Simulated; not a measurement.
Reactions of C6H6O2 (`C#CCOC(=O)C=C`).

Computed with an electronic-structure code on PBE0-D4/def2-TZVP structures; ΔE is electronic, products minus reactants. CBS: MP2 limit from def2 TZ/QZ plus the TZ coupled-cluster correction, frozen cores. This one scheme is used for every species. Functionals use def2-TZVPP. One conformer a species, not always the lowest.

| reaction | r2SCAN-D4 (kcal/mol) | PBE0-D4 (kcal/mol) | CCSD(T)/CBS(def2) (kcal/mol) |
| --- | --- | --- | --- |
| `C#CCOC(=O)C=C` + CH₄ → `C=CC(=O)OCC` + `C#C` | 3.5 | 3.4 | 1.6 |
| `C#CCOC(=O)C=C` + CH₃OH → `C=CC(=O)OC` + `C#CCO` | -2.8 | -2.7 | -2.2 |
| `C#CCOC(=O)C=C` → `Oc1cccc(O)c1` | -63.1 | -66.1 | -56.3 |
| `C#CCOC(=O)C=C` + `CCO` → `C#CCOCC` + `C=CC(=O)O` | -2.8 | -3.0 | -2.5 |
| `C#CCOC(=O)C=C` + `F[SiH](Cl)Cl` → `C#C[Si](F)(Cl)Cl` + `C=CC(=O)OC` | -15.6 | -14.5 | -15.8 |
| `C#CCOC(=O)C=C` + CH₃OH → `C#CCOC(=O)OC` + `C=C` | -4.3 | -3.8 | -3.0 |

Largest T1 diagnostic: 0.015, for `C=CC(=O)O`.

Wall times of runs on species here: PBE0-D4/def2-TZVP vibrational analysis (12 runs), 1.7 s to 3.2 min each. They ran on 2 to 4 threads of various AMD EPYC and Arm Neoverse processors (where recorded), plus one NVIDIA H100 GPU for one of the runs. Some shared hosts and GPUs; development build.
